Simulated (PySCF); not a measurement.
One of the candidates below gave these computed data.

All candidates are C5H7FSi2.

| technique | computed result |
| --- | --- |
| Polarisability | 110.4 au [CAM-B3LYP/def2-SVPD] |
| UV, first state | lowest singlet excitation: 5.44 eV (228 nm, f = 0.001) [TDDFT CAM-B3LYP/def2-SVPD] |
| Triplet | lowest triplet excitation (Tamm–Dancoff): 4.63 eV [TDA CAM-B3LYP/def2-SVPD] |
| NMR, other nuclei | isotropic shieldings of nuclei other than C and H, by class: 388 (1 F), 380 (1 Si), 443 (1 Si) ppm [GIAO PBE0/pcSseg-1] |
| 1H NMR | chemical shifts (computed TMS as zero) by class: 5.15 (2 H), 4.79 (2 H), 2.10 (3 H) ppm [GIAO PBE0/pcSseg-1] |
| Rotational structure | rotational constants A, B, C: 3.319, 0.402, 0.362 GHz [GFN2-xTB] |
| 13C NMR | chemical shifts (computed TMS as zero) by class: 117.1 (1 C), 115.0 (1 C), 114.0 (1 C), 78.1 (1 C), 6.2 (1 C) ppm [GIAO PBE0/pcSseg-1] |
| Dipole | 3.40 D [CAM-B3LYP/def2-SVPD] |

The electronic properties come from PySCF, for the isolated species, density fitting. Levels stand in brackets. Isolated species at its GFN2-xTB geometry, gas phase. Each NMR value is the plain mean over a class of atoms that symmetry, rotation or inversion makes alike.

Question: Which candidate is it?
A. `CC#C[SiH2]C#C[SiH2]F`
B. `C#C[SiH2][SiH2]C#CCF`
C. `FCC#C[SiH2]C#C[SiH3]`
D. `C#C[C@@H]1[SiH2][SiH2]C=C1F`

Answer: A. It is `CC#C[SiH2]C#C[SiH2]F`. Numbering: `[CH3:1][C:2]#[C:3][SiH2:4][C:5]#[C:6][SiH2:7][F:8]`. Its formula, C5H7FSi2, gives 4 degrees of unsaturation: 0 rings and 4 π bonds in the structure found. 5 carbons fall into 5 classes; from least to most shielded: alkyne carbon [C5] (117.1 ppm), alkyne carbon [C2] (115.0 ppm), alkyne carbon [C6] (114.0 ppm), alkyne carbon [C3] (78.1 ppm), propargylic carbon [C1] (6.2 ppm). Hydrogen classes from least to most shielded: 2 H on a fluorine-bound silicon, Si7 (5.15 ppm), 2 H on an SiH2 silicon, Si4 (4.79 ppm), 3 H on a propargylic carbon, C1 (2.10 ppm). The other shieldings belong to: 388 ppm, silicon-bound fluorine [F8]; 380 ppm, fluorine-bound silicon [Si7]; 443 ppm, SiH2 silicon [Si4]. By its constants the optimised geometry is an asymmetric top.

The others, at the same levels:
- `C#C[SiH2][SiH2]C#CCF` fails: its computed 13C shifts are 112.2 (1 C), 106.7 (1 C), 92.7 (1 C), 82.8 (1 C), 74.0 (1 C) ppm, 1H shifts are 5.34 (2 H), 4.48 (2 H), 4.45 (2 H), 1.92 (1 H) ppm and lowest singlet excitation is 5.62 eV (221 nm, f = 0.000) (against 5.44 eV).
- `FCC#C[SiH2]C#C[SiH3]` fails: its computed 13C shifts are 114.5 (1 C), 113.8 (1 C), 109.8 (1 C), 92.9 (1 C), 74.0 (1 C) ppm, 1H shifts are 5.39 (2 H), 4.81 (2 H), 4.25 (3 H) ppm and lowest singlet excitation is 5.60 eV (221 nm, f = 0.001) (against 5.44 eV).
- `C#C[C@@H]1[SiH2][SiH2]C=C1F` fails: its computed 13C shifts are 183.5 (1 C), 102.5 (1 C), 87.5 (1 C), 77.5 (1 C), 22.5 (1 C) ppm, 1H shifts are 5.41 (1 H), 4.63 (1 H), 4.48 (1 H), 4.36 (1 H), 4.22 (1 H), 3.17 (1 H), 1.71 (1 H) ppm and lowest singlet excitation is 6.19 eV (200 nm, f = 0.010) (against 5.44 eV).

Each candidate is one conformer, not necessarily the lowest. Dipoles, sizes and rotational constants follow the conformer. The torsions of the flexible species, by atom-mapped SMILES:
- `[CH:1]#[C:2][SiH2:3][SiH2:4][C:5]#[C:6][CH2:7][F:8]`: C2–Si3–Si4–C5 180°

The conformers of `C#C[C@@H]1[SiH2][SiH2]C=C1F` aren't listed.

Wall time of the runs with 15 atoms in the input: PBE0/pcSseg-1 NMR shielding (4 runs), 29 to 53 s each; TDDFT CAM-B3LYP/def2-SVPD (4 runs), 50 s to 1.9 min each. They ran on one thread of Arm Neoverse N1 or Arm Neoverse V2. This isn't a like-for-like benchmark. The hosts were shared, so the times are rough.
